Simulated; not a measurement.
All-electron atom: At LIII in [Ar] 3d10 4s2 4p3.

Method: scalar-relativistic Kohn-Sham, PBE, spin-polarised, spherical densities, finite nucleus; open shells are filled with parallel spins first (spin-orbit coupling, left out, can overturn this in heavy ions); Fermi nuclear charge, rms radius 5.5391 fm; computed with a radial shooting solver on a logarithmic mesh with Libxc functionals.

Energy parts (hartree):
part                       energy
total                 -20812.3909
kinetic                24032.0258
electron-nucleus      -48333.1216
Hartree                 3787.6935
exchange-correlation    -298.9885

Orbitals (lengths in bohr, moments of r in powers of bohr; r(max) is where P^2 peaks):
| orbital | occ. | eigenvalue (hartree) | <r^2> | <r^4> | r(max) |
|---|---|---|---|---|---|
| 1s up | 1 | -3627.892 | 0.0003253 | 2.954e-07 | 0.009303 |
| 1s down | 1 | -3627.749 | 0.0003253 | 2.954e-07 | 0.009302 |
| 2s up | 1 | -742.7663 | 0.004896 | 0.00004166 | 0.05429 |
| 2s down | 1 | -742.6891 | 0.004895 | 0.00004165 | 0.05430 |
| 2p up | 3 | -647.7062 | 0.004218 | 0.00003532 | 0.04551 |
| 2p down | 3 | -647.5868 | 0.004219 | 0.00003532 | 0.04552 |
| 3s up | 1 | -255.2327 | 0.03050 | 0.001387 | 0.1520 |
| 3s down | 1 | -255.1052 | 0.03048 | 0.001384 | 0.1521 |
| 3p up | 3 | -228.0312 | 0.03153 | 0.001535 | 0.1525 |
| 3p down | 3 | -227.8861 | 0.03150 | 0.001530 | 0.1525 |
| 3d up | 5 | -202.5272 | 0.02578 | 0.001133 | 0.1238 |
| 3d down | 5 | -202.3933 | 0.02574 | 0.001128 | 0.1238 |
| 4s up | 1 | -123.4317 | 0.1185 | 0.01939 | 0.3212 |
| 4s down | 1 | -122.7657 | 0.1185 | 0.01942 | 0.3208 |
| 4p up | 3 | -113.1985 | 0.1274 | 0.02272 | 0.3329 |
| 4p down | 0 | -112.5335 | 0.1276 | 0.02281 | 0.3326 |
| 4d up | 0 | -103.0710 | 0.1252 | 0.02268 | 0.3251 |
| 4d down | 0 | -102.4448 | 0.1253 | 0.02275 | 0.3245 |
| 5s up | 0 | -72.53276 | 0.3314 | 0.1465 | 0.5649 |
| 5s down | 0 | -72.22769 | 0.3324 | 0.1474 | 0.5653 |

The highest occupied level is 4p up at -3080.3 eV. The spin density at the nucleus is -104.93 e/bohr^3 (1s -91.19, 2s 24.92, 3s 9.37, 4s -48.03). The density falls to 0.001 e/bohr^3 at r = 0.84 bohr. The electron density at the nucleus is 3.814e+06 e/bohr^3 (large components only).

Cost: the run behind this took 0.24 s of wall time on one thread (processor not recorded).
